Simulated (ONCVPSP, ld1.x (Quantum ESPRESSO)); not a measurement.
**Pseudopotentials across the periodic table**

Generated with ld1.x 7.5 (TM, RRKJ, ultrasoft, PAW), atompaw 4.2 or ONCVPSP 4.0.1. The cutoff is in Ry: for ld1.x and atompaw files where the sum of valence levels is converged to 10 mRy in a Bessel basis, for ONCV files where the hardest occupied wave has 1 mHa per electron of residual kinetic energy. The error is the largest all-electron minus pseudo excitation energy over each file’s own test configurations (ionisations up to +4, promotions, holes and added fractions of an electron), all of which were solved. The labels leave out finer settings (local radius, basis sizes, second energies), which also bear on the numbers. Spin-polarised tests are not counted. The rows are a selection from randomly drawn settings: files with unsolved tests, undetermined cutoffs or missed reference levels are left out.

A true bound ghost makes a file unfit for plane-wave use even where its test errors are small: the radial tests pick states by their node count and pass the ghost by.

```tsv
element	potential	cutoff (Ry)	largest error (meV)	bound ghosts
Mn	TM semilocal, PBEsol, scalar-relativistic, rc 2.60/2.80/1.25 (spd), local d, core correction yes, reference 3d5 4s2 4p0	140	-235	none
Fe	TM, PBE, scalar-relativistic, rc 1.95/1.80/1.85 (spd), local p, core correction yes, reference 3d5 4s0 4p0	80	-444	s
Se	TM, PBE, scalar-relativistic, rc 1.65/1.35 (sp), local smoothed, core correction no, reference 4s2 4p4	55	-99	s
Se	TM, LDA (PZ), fully relativistic, rc 1.50/1.55 (sp), local s, core correction no, reference 4s2 4p3	40	+39	p1/2
Mo	ONCV, PBE, scalar-relativistic, rc 3.20/3.30/1.85 (spd), local smoothed, core correction no, reference 4d5 5s1, qcut 2.5/2.7/7.4, projectors 2/2/2	38	+62	none
Ba	ONCV, PBEsol, scalar-relativistic, rc 2.70/2.50/2.50 (spd), local d, core correction yes, reference 5s2 5p6 6s2, qcut 4.1/7/4.6, projectors 3/1/0	28	+50	none
Am	ONCV, PBE, scalar-relativistic, rc 2.45/2.90/2.30/1.80 (spdf), local f, core correction yes, reference 5f7 6s2 6p6 7s1.75 7p0.25, qcut 6.3/4.6/3.5/9.3, projectors 2/2/3/0	71	-9.8	s
```

Fill in the row for Ga: RRKJ, PBE, scalar-relativistic, rc 1.50/0.80/0.90 (spd), local s, core correction yes, reference 3p6 3d10 4s2 4p0.

cutoff 230 Ry, largest error -2810 meV, bound ghosts: none.

Time and hardware: 8 timed runs behind this needed 3.5 to 9.9 s of wall time each (median 4.7 s), on one thread (processor not recorded).
